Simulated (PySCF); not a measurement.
H4NSi, charge -1, singlet, geometry from GFN2-xTB (a state made from the parent by changing its charge) (in this run its highest filled SCF level lies above zero, so its values depend strongly on the basis, on diffuse functions most of all); DF-SVWN5/pc-2 (PySCF).

PySCF was given this input:
```python
from pyscf import gto, scf, dft

mol = gto.Mole()
mol.atom = '''
    N     1.06081552   -0.44674877   -0.27886805
    Si   -0.43284525    0.14606496    0.08459518
    H     1.84419818    0.03117596    0.16623169
    H    -0.94982978    0.13633056    1.52622372
    H    -1.44806805   -0.67137940   -0.65186278
    H    -0.81217557    1.58620486   -0.27284878
'''
mol.basis = 'pc-2'
mol.charge = -1
mol.verbose = 5
mol.build()

mf = dft.RKS(mol)
mf.xc = 'lda,vwn'
mf = mf.density_fit(auxbasis='def2-universal-jkfit')
mf.kernel()
```

Output, abridged:

```
PySCF version 2.14.0

[INPUT] verbose = 5
[INPUT] max_memory = 4000
[INPUT] num. atoms = 6
[INPUT] num. electrons = 26
[INPUT] charge = -1
[INPUT] spin (= nelec alpha-beta = 2S) = 0
[INPUT] symmetry False subgroup None
[INPUT] Mole.unit = angstrom
[INPUT] Symbol           X                Y                Z      unit          X                Y                Z       unit  Magmom
[...]
[INPUT] ---------------- BASIS SET ----------------
[INPUT] l, kappa, [nprim/nctr], expnt,             c_1 c_2 ...
[INPUT] N
[...]
                                1665.3            0.0042181 -1.5006e-06    0    0
                                379.08            0.021645 -5.8753e-05    0    0
                                107.3             0.083776 -0.00077453    0    0
                                34.747            0.23881 -0.0072161    0    0
                                12.249            0.43994 -0.039338    0    0
                                4.4743            0.36364 -0.090611    0    0
                                1.2404               0 0.19882    0    0
                                0.48743              0    0    1    0
                                0.16484              0    0    0    1
[...]
                                10.999            0.04426    0    0
                                3.2472            0.16825    0    0
                                1.1114            0.36848    0    0
                                0.37988              0    1    0
                                0.12068              0    0    1
[...]
                                0.55                 0    1
[...]
[INPUT] Si
[...]
                                17991             0.0012472 -6.8403e-07    0    0    0
                                4094.8            0.006504 -2.1124e-06 -3.9897e-06    0    0
                                1159.6            0.026665 -6.9157e-05 -5.0203e-05    0    0
                                378               0.088816 -0.0004808 -0.00057553    0    0
                                135.93            0.22932 -0.0041694 -0.0041524    0    0
                                52.411            0.40025 -0.017674 -0.020437    0    0
                                20.927            0.33828 -0.042891 -0.046998    0    0
                                7.713             0.065512 0.045368 0.043986    0    0
                                3.1604               0 0.13904 0.33957    0    0
[...]
nelec by numeric integration = 26.000001173033954
E1 = -599.990082579216  E2 = 196.65001095403088  Ecoul = 224.48881947603854  Exc = -27.838808522007675
cycle= 11 E= -345.059826443166  delta_E= -1.19e-10  |g|= 1.64e-06  |ddm|= 3.29e-05
[...]
  mo_energy =
[-6.48590272e+01 -1.35562759e+01 -4.78469077e+00 -3.22474137e+00
 -3.22436578e+00 -3.22180325e+00 -4.69527781e-01 -2.53801185e-01
 -1.38592325e-01 -9.11705079e-02 -8.74112854e-02  5.21813361e-03
  3.48223280e-02  1.67251122e-01  1.80299135e-01  2.12109436e-01
  2.22492607e-01  2.24923766e-01  2.55630935e-01  2.57487678e-01
  3.70662073e-01  3.89676987e-01  3.99295065e-01  4.12253323e-01
  4.36385931e-01  4.91343736e-01  5.17594506e-01  5.67842030e-01
  5.85990998e-01  6.05676836e-01  6.95305790e-01  7.94733921e-01
  8.01879324e-01  8.49887467e-01  9.14572060e-01  9.32017495e-01
  9.45530033e-01  9.55830923e-01  1.01582554e+00  1.06399773e+00
  1.09018475e+00  1.11708850e+00  1.14445207e+00  1.22118207e+00
  1.23441796e+00  1.30179189e+00  1.36144028e+00  1.43414637e+00
  1.49778761e+00  1.50639988e+00  1.58348692e+00  1.64879874e+00
  1.70005746e+00  1.76869562e+00  1.79252250e+00  1.81020914e+00
  1.85590761e+00  1.91106678e+00  1.93460142e+00  1.98082590e+00
  2.01679912e+00  2.07749081e+00  2.16049441e+00  2.19221670e+00
  2.34062807e+00  2.37690977e+00  2.44308588e+00  2.50074808e+00
  3.09571064e+00  3.26647510e+00  3.29982758e+00  3.36970085e+00
  3.50026054e+00  3.54419035e+00  3.64622182e+00  3.67346464e+00
  3.72122823e+00  3.89787475e+00  3.90914898e+00  3.91171083e+00
  3.96166496e+00  4.01312645e+00  4.02565640e+00  4.05719251e+00
  4.05823818e+00  4.14248503e+00  4.21019753e+00  4.21144683e+00
  4.25398558e+00  4.30373665e+00  4.30449512e+00  4.35969150e+00
  4.37379342e+00  4.49865827e+00  4.50994787e+00  4.51920666e+00
  4.53046109e+00  4.60258876e+00  4.62523988e+00  4.65078066e+00
  4.72507857e+00  4.76684988e+00  4.77222600e+00  4.79479983e+00
  4.89239313e+00  4.94959976e+00  4.98754656e+00  5.11385944e+00
  5.19539916e+00  5.20730764e+00  5.32281283e+00  5.50018628e+00
  5.56027401e+00  5.68450923e+00  5.85751710e+00  5.91887832e+00
  5.97417181e+00  6.48014521e+00  1.16721621e+01  1.48028146e+01]
nelec by numeric integration = 26.000001173034644
E1 = -599.9900978257543  E2 = 196.65002620056867  Ecoul = 224.48883540712242  Exc = -27.838809206553748
Extra cycle  E= -345.059826443166  delta_E= -5.12e-13  |g|= 1.81e-06  |ddm|= 5.53e-06
converged SCF energy = -345.059826443166
```
